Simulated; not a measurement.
Reactions of C₂H₄ClIn, SMILES `C=[CH][InH][Cl]`.

Gas-phase electronic energies from the program, PBE0-D4/def2-TZVP geometries. CCSD(T)/CBS adds triple-zeta CCSD(T) − MP2 to the extrapolated MP2 energy (def2 sets, frozen cores). This one scheme is used for every species. DFT in def2-TZVPP. def2 core potentials past Kr. For In outer-core shells are correlated without core-valence functions, which leaves a few kJ/mol of doubt a bond. Each species was taken in one conformer, which may not be the lowest.

| reaction | CCSD(T)/CBS(def2) (eV) |
| --- | --- |
| `C=[CH][InH][Cl]` + `O=CO` → `C=COC=O` + `[Cl][InH2]` | 0.77 |
| `C=[CH][InH][Cl]` + `C[C@H]1B[Si@@H]1F` → `C=[CH][In]([F])[Cl]` + `CC1B[SiH2]1` | 0.47 |
| `C=[CH][InH][Cl]` + H–F → `C=CF` + `[Cl][InH2]` | 0.76 |
| `C=[CH][InH][Cl]` + H₂ → `[Cl][InH2]` + `C=C` | ? |

Fill in the missing values. (Estimate.)

Computed: `C=[CH][InH][Cl]` + H₂ → `[Cl][InH2]` + `C=C`: -0.23 eV.

Largest T1 diagnostic: 0.016, for `O=CO`.

Wall times of runs on species here: PBE0-D4/def2-TZVP vibrational analysis (9 runs), 0.15 s to 3.4 min each. They ran on 2 to 4 threads of various AMD EPYC and Arm Neoverse processors (where recorded). Some shared hosts; development build.
